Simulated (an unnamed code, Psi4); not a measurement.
The Psi4 input:
```
memory 2 GB

molecule mol {
1 1
  B    -0.000000   -0.000000   -0.704565
  O     0.000000    0.000000    0.440353
}

set basis def2-tzvp
set reference rks
set scf_type pk
set puream true
set d_convergence 1e-8
set dft_radial_points 99
set dft_spherical_points 590

energy('revpbe')
print_variables()
```

Question: Give the equivalent unnamed-code input.

Answer: This is not unique; one that fits is 
Unnamed-code input:
```yaml
crystal:
  periodic: [false, false, false]
  atoms:
    - {symbol: B, position_ang: [-0.00000000, -0.00000000, -0.70456544]}
    - {symbol: O, position_ang: [0.00000000, 0.00000000, 0.44035340]}
basis:
  gaussian:
    orbitals: def2-TZVP
hamiltonian:
  xc: revpbe
total_charge: 1
accuracy: high
```

Both were run: Psi4 gave -99.557845 Eh and the unnamed code -99.557845 Eh, 0.000 mEh apart.
